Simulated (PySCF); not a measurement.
The same groups moved round the core (n-butane trifluoromethyl+silyl). Gas-phase values, no solvent. One relaxed conformer stands for each flexible species; it need not be the lowest. Strings in code marks are SMILES.

The S1–T1 gap (TDA) from two functionals at the same geometries (B3LYP-D3(BJ)/def2-SVP), both in PySCF: PBE-D3(BJ)/def2-TZVP and B3LYP-D3(BJ)/def2-TZVP. B3LYP has the VWN-RPA correlation part, as in Gaussian. Excitations are Tamm–Dancoff values on a coarser integration grid. The basis has no diffuse functions, so Rydberg states are missing or too high.

```
species                                                                     PBE-D3(BJ)/def2-TZVP (eV)  B3LYP-D3(BJ)/def2-TZVP (eV)
--------------------------------------------------------------------------  -------------------------  ---------------------------
`C[C@@H](CC[SiH3])C(F)(F)F` (C–C–C–C torsion -64°, C–C–C–Si torsion -177°)                       0.44                         0.49
`[C@H]([SiH3])([C@H](C)C(F)(F)F)C` (Si–C–C–C torsion 66°)                                        0.39                         0.43
`CC[C@@](C)([SiH3])C(F)(F)F` (C–C–C–Si torsion 56°)                                              0.52                         0.60
`CC[C@@H](C[SiH3])C(F)(F)F` (C–C–C–C torsion 173°, C–C–C–Si torsion -63°)                        0.44                         0.57
`CCC[C@@H]([SiH3])C(F)(F)F` (C–C–C–C torsion 176°, C–C–C–Si torsion 59°)                         0.48                         0.57
`C([SiH3])CCCC(F)(F)F`                                                                           0.42                         0.46
```

Over these rows, drawn at random from the members with no instability flagged (it was tested for open shells, ions and some series alone), PBE minus B3LYP-D3(BJ): mean -0.07 eV, from -0.13 eV to -0.04 eV.
